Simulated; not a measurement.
Species: Bh+. Configuration: [Rn] 5f14 6d4 7s1 7d1 (not the ground configuration). Calculated with a radial shooting solver on a logarithmic mesh with Libxc functionals: scalar-relativistic Kohn-Sham, PBE, spin-polarised, spherical densities, finite nucleus; open shells are filled with parallel spins first (spin-orbit coupling, left out, can overturn this in heavy ions); Fermi nuclear charge, rms radius 5.97 fm (estimated from 0.836 A^(1/3) + 0.57 fm). Some entries of the table are withheld. Estimate them.

| orbital | occ. | eigenvalue (hartree) | <1/r> (bohr^-1) | r(max) (bohr) |
|---|---|---|---|---|
| 1s up | 1 | -6242.897 | 166.8 | 0.005940 |
| 1s down | 1 | -6242.896 | 166.8 | 0.005940 |
| 2s up | 1 | -1243.252 | 39.42 | 0.03748 |
| 2s down | 1 | -1243.248 | 39.42 | 0.03748 |
| 2p up | 3 | -963.7365 | 29.47 | 0.03389 |
| 2p down | 3 | -963.7327 | 29.47 | 0.03389 |
| 3s up | 1 | -329.0421 | 14.21 | 0.1077 |
| 3s down | 1 | -329.0407 | 14.21 | 0.1077 |
| 3p up | 3 | -253.9005 | 11.50 | 0.1147 |
| 3p down | 3 | -253.8990 | 11.50 | 0.1147 |
| 3d up | 5 | -203.6709 | 10.43 | 0.09467 |
| 3d down | 5 | -203.6681 | 10.43 | 0.09467 |
| 4s up | 1 | -91.66157 | 6.228 | 0.2386 |
| 4s down | 1 | -91.65816 | 6.228 | 0.2386 |
| 4p up | 3 | -67.29160 | 5.191 | 0.2632 |
| 4p down | 3 | -67.28845 | 5.191 | 0.2632 |
| 4d up | 5 | -48.15217 | 4.662 | 0.2657 |
| 4d down | 5 | -48.14841 | 4.662 | 0.2657 |
| 4f up | 7 | -29.70283 | 4.313 | 0.2251 |
| 4f down | 7 | -29.69930 | 4.313 | 0.2251 |
| 5s up | 1 | -22.84753 | 2.926 | 0.4790 |
| 5s down | 1 | -22.83945 | 2.926 | 0.4790 |
| 5p up | 3 | -14.86171 | 2.433 | 0.5430 |
| 5p down | 3 | -14.85475 | 2.433 | 0.5431 |
| 5d up | 5 | -8.06679 | 2.063 | 0.6002 |
| 5d down | 5 | -8.05971 | 2.063 | 0.6002 |
| 6s up | 1 | -4.10644 | 1.278 | 0.9760 |
| 6s down | 1 | -4.06745 | 1.287 | 0.9734 |
| 6p up | 3 | -2.14305 | 0.9775 | 1.191 |
| 6p down | 3 | -2.06464 | 0.9919 | 1.182 |
| 5f up | 7 | -1.84629 | 1.572 | 0.6861 |
| 5f down | 7 | -1.82693 | 1.581 | 0.6855 |
| 7s up | 1 | (1) | 0.4938 | 2.296 |
| 6d up | 4 | -0.66518 | 0.6436 | 1.629 |
| 7s down | 0 | (2) | 0.4903 | 2.309 |
| 6d down | 0 | -0.54543 | 0.6518 | 1.600 |
| 7d up | 1 | -0.14968 | 0.1934 | 5.800 |

Answer. 
(1) 7s up eigenvalue (hartree): -0.70953
(2) 7s down eigenvalue (hartree): -0.58742

Cost: the calculation behind this took 0.37 s on one thread (processor not recorded).
